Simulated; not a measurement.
Values are calculated unless marked as measured or tabulated.
Trend from Ac4+ to Lr4+: ionisation energy by Delta-SCF between NIST ground configurations, and size. Code: a radial shooting solver on a logarithmic mesh with Libxc functionals. Model: Dirac Kohn-Sham, PBE, spin-unpolarised, spherical densities, finite nucleus; open shells fill j = l - 1/2 first; Fermi nuclear charge, rms radius of each element as measured or else 0.836 A^(1/3) + 0.57 fm.

species	configuration	IE (eV)	NIST (eV)	kind	-e(HOMO) (eV)	outermost	<r> outermost (bohr)	r at 0.001 e/bohr^3 (bohr)
Ac4+	[Hg] 6p5	55.954	55	theory	50.290 (6p3/2)	6p3/2	1.93	3.53
Th4+	[Rn]	58.605	58	theory	52.766 (6p3/2)	6p3/2	1.86	3.50
Pa4+	[Rn] 5f1	45.629	44.3	theory	38.167 (5f5/2)	6p3/2	1.82	3.47
U4+	[Rn] 5f2	47.601	46	theory	39.970 (5f5/2)	6p3/2	1.79	3.44
Np4+	[Rn] 5f3	49.470	48	theory	41.671 (5f5/2)	6p3/2	1.75	3.40
Pu4+	[Rn] 5f4	51.253	49	theory	43.287 (5f5/2)	6p3/2	1.72	3.37
Am4+	[Rn] 5f5	52.960	50	theory	44.829 (5f5/2)	6p3/2	1.69	3.33
Cm4+	[Rn] 5f6	54.598	51	theory	46.305 (5f5/2)	6p3/2	1.66	3.30
Bk4+	[Rn] 5f7	54.501	56	theory	46.161 (5f7/2)	6p3/2	1.64	3.27
Cf4+	[Rn] 5f8	55.975	52	theory	47.480 (5f7/2)	6p3/2	1.61	3.23
Es4+	[Rn] 5f9	57.395	54	theory	48.748 (5f7/2)	6p3/2	1.59	3.20
Fm4+	[Rn] 5f10	58.765	55	theory	49.969 (5f7/2)	6p3/2	1.57	3.18
Md4+	[Rn] 5f11	60.089	54	theory	51.146 (5f7/2)	6p3/2	1.55	3.15
No4+	[Rn] 5f12	61.368	60	theory	52.281 (5f7/2)	6p3/2	1.53	3.12
Lr4+	[Rn] 5f13	62.606	56	theory	53.376 (5f7/2)	6p3/2	1.51	3.09

Reference values: NIST Atomic Spectra Database (exp. = measured, semi-emp. = semi-empirical, theory = theoretical value adopted there). Spin polarisation and multiplet splitting are left out, so open shells lie too high by an amount that depends on their filling.

Beside tabulated values, note that spin-unpolarised runs miss the spin-polarisation part of the exchange energy of open shells.

Run times: 30 timed runs behind this took 0.13 to 0.16 s of wall time each (median 0.15 s), on one thread (processor not recorded).
